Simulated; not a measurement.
Reaction (substitution at a C–S bond): `CC(=N)S` + `OBS` → `CC(=N)SBO` + H₂S

Isolated molecules relaxed with PBE0-D4/def2-TZVP; ΔE leaves out vibrations. CBS: MP2 limit from def2 TZ/QZ plus the TZ coupled-cluster correction, frozen cores. This one scheme is used for every species. DFT in def2-TZVPP. B3LYP here is the variant with VWN-RPA as its local correlation; programs differ in this. One conformer a species, not always the lowest.

(1) Is it downhill or uphill in electronic energy at CCSD(T)/CBS, and by how much? (Estimate.)

(2) What do these levels give: PBE-D4, r2SCAN-D4, B3LYP-D4, ωB97X-V, ωB97M-V, PBE, r2SCAN, MP2/def2-TZVPP, CCSD(T)/def2-TZVPP, MP2/def2-QZVPP, HF/CBS(def2), MP2/CBS(def2)? (Best estimate.)

Largest T1 diagnostic among the species: 0.014.

Results:

(1) Computed: Uphill: ΔE = +0.05 eV.

(2) Computed: PBE-D4 0.06, r2SCAN-D4 0.07, B3LYP-D4 0.06, ωB97X-V 0.07, ωB97M-V 0.07, PBE 0.09, r2SCAN 0.08, MP2/def2-TZVPP 0.05, CCSD(T)/def2-TZVPP 0.05, MP2/def2-QZVPP 0.05, HF/CBS(def2) 0.12, MP2/CBS(def2) 0.05 eV.

In def2-TZVPP, CCSD(T) changes the Hartree–Fock value by −0.07 eV (the triples alone add −0.02 eV) and MP2 changes it by −0.07 eV. The D4 term adds −0.04 eV with B3LYP and −0.03 eV with PBE0; it sums over pairs of atoms, weighted by their polarisabilities, and B3LYP, whose exchange is more repulsive, gets the larger term.

Wall-clock times of runs on species here (3 to 12 atoms): PBE-D4/def2-TZVPP single point (4 runs), 0.2 to 3.1 s each on 2 to 4 threads; PBE0-D4/def2-TZVP vibrational analysis (3 runs), 2.9 to 47 s each on 2 threads. They ran on AMD EPYC 9R45 or Arm Neoverse V1 (where recorded). Some hosts were shared, so the times are rough. The program was a development build.
